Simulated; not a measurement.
A nudged elastic band was laid between two geometries of C2H6AlF + H2 (12 atoms, charge 0, multiplicity 1).

These are results of RKS PBE0-D4/6-31G*, not measurements.

```json
{"movable images": "5", "climbing image": "yes", "spring": "5.0 eV/Å²", "optimiser": "quadratic models (default)", "start path": "through a guess of the saddle point", "force threshold": "0.2 eV/Å", "iteration limit": "60", "end points": "relaxed"}
```

Image 0:

```xyz
12
Properties=species:S:1:pos:R:3
Al 0.002 -0.263 -0.065
F -0.003 -0.717 1.540
C 1.747 -0.069 -0.918
H 2.173 -1.051 -1.164
H 1.694 0.503 -1.852
H 2.467 0.427 -0.256
C -1.744 -0.058 -0.917
H -2.355 -0.961 -0.794
H -2.310 0.764 -0.461
H -1.666 0.149 -1.991
H 0.081 2.359 0.697
H 0.061 2.001 1.351
```

Image 6:

```xyz
12
Properties=species:S:1:pos:R:3
Al 0.004 -0.240 -0.033
F 0.004 -0.662 1.582
C 1.746 -0.111 -0.904
H 2.161 -1.108 -1.101
H 1.694 0.414 -1.866
H 2.474 0.412 -0.272
C -1.741 -0.033 -0.885
H -2.192 -1.011 -1.095
H -2.444 0.504 -0.238
H -1.678 0.506 -1.837
H 0.060 2.358 0.568
H 0.058 2.054 1.250
```

(1) What changes between the two ends?

(2) Give the energies along the band, and the barrier.

(3) What is the geometry of the highest image?

Results:

(1) No bond is made or broken.

(2) It converged. The highest image is number 3 of 0 to 6, 0.018 eV above the ends, which have the same energy within 2 meV. The threshold of 0.2 eV/Å is loose, so the images may lie well off the minimum-energy path. The order of the point at the top wasn't checked.

```tsv
image	path coordinate (Å)	energy (eV)
0	0.00	0.000
1	0.31	-0.001
2	0.61	0.002
3	0.92	0.018
4	1.38	0.002
5	1.84	-0.001
6	2.30	-0.002
```

(3) 
```xyz
12
Properties=species:S:1:pos:R:3
Al 0.002 -0.128 0.006
F -0.008 -0.454 1.648
C 1.743 -0.065 -0.878
H 1.994 -1.047 -1.296
H 1.749 0.649 -1.711
H 2.550 0.212 -0.188
C -1.734 -0.055 -0.890
H -2.213 -1.041 -0.864
H -2.421 0.644 -0.395
H -1.646 0.253 -1.938
H 0.074 2.249 0.516
H 0.055 1.865 1.162
```

Time of the run: 86 s on 1 thread of Intel(R) Xeon(R) 6975P-C (Granite Rapids), on a shared host, peak memory 0.18 GiB.
